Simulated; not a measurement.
A geometry optimisation was started from the structure below. Ge2H3O, drawn as [O]1[GeH][GeH2]1.

```xyz
6

Ge    -0.8841     0.0535    -0.1470
O      0.2660    -0.5958     1.0573
Ge     1.4092    -0.6252    -0.3168
H     -1.9610    -1.0116    -0.4765
H     -1.1533     1.5542     0.1326
H      2.3233     0.6249    -0.2495
```
Charge 0, spin multiplicity 2.

The numbers are results of B3LYP (VWN5)-D3(BJ)/def2-TZVP, unrestricted, not measurements.

After 11 energy evaluations the energy has fallen by 6.64 kcal/mol and the intended bonds are there. The end point (C1): minimum.

Final geometry:
```xyz
6

Ge    -0.8993     0.0907    -0.1760
O      0.3478    -0.4232     1.0435
Ge     1.4273    -0.6045    -0.4645
H     -1.9745    -0.9801    -0.4342
H     -1.4759     1.4794     0.1538
H      2.5747     0.4376    -0.1225
```

Another start of this set ends 18.2 kcal/mol lower at this level (bonds 1 Ge–Ge, 2 Ge–H, 1 Ge–O, 1 H–O; C1). At the end point <S²> = 0.76. Bonds are judged by distance (1.2 times the sum of covalent radii, 1.32 for bridging hydrogen, 1.5 where pieces are held stiffly; atoms across a flat four-ring of two O, N, S or halogen bridges, and doubly bridged s-block atoms, are not joined).
